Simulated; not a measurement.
The numbers below are computed, except where a source is named.
Fm3+, configuration [Rn] 5f11. Level of theory: Dirac Kohn-Sham, LDA (Slater exchange, Perdew-Wang correlation), spin-unpolarised, spherical densities, point nucleus; open shells fill j = l - 1/2 first (a radial shooting solver on a logarithmic mesh with Libxc functionals).

Unscreened Slater integrals over Kohn-Sham orbitals (eV). Large and small components are both included.

integral          value
F0(5f7/2,5f7/2)  22.922
F2(5f7/2,5f7/2)  11.321
F4(5f7/2,5f7/2)  7.3790
F6(5f7/2,5f7/2)  5.4143
F0(5f7/2,5f5/2)  23.256
F2(5f7/2,5f5/2)  11.495
F4(5f7/2,5f5/2)  7.4973
G2(5f7/2,5f5/2)  11.475
G4(5f7/2,5f5/2)  7.4869
G6(5f7/2,5f5/2)  5.4962
F0(5f7/2,6p3/2)  17.340
F2(5f7/2,6p3/2)  7.3404
G2(5f7/2,6p3/2)  4.5044
G4(5f7/2,6p3/2)  3.3610
F0(5f7/2,6p1/2)  19.565
G4(5f7/2,6p1/2)  4.7988
F0(5f5/2,5f5/2)  23.604
F2(5f5/2,5f5/2)  11.686
F4(5f5/2,5f5/2)  7.6301
F0(5f5/2,6p3/2)  17.467
F2(5f5/2,6p3/2)  7.2534
G2(5f5/2,6p3/2)  4.2806
G4(5f5/2,6p3/2)  3.2200
F0(5f5/2,6p1/2)  19.752
G2(5f5/2,6p1/2)  6.4138
F0(6p3/2,6p3/2)  15.103
F2(6p3/2,6p3/2)  8.2748
F0(6p3/2,6p1/2)  16.247
G2(6p3/2,6p1/2)  8.1129
F0(6p1/2,6p1/2)  17.845

Cost: the calculation behind this took 0.3 s of wall time on one thread (processor not recorded).
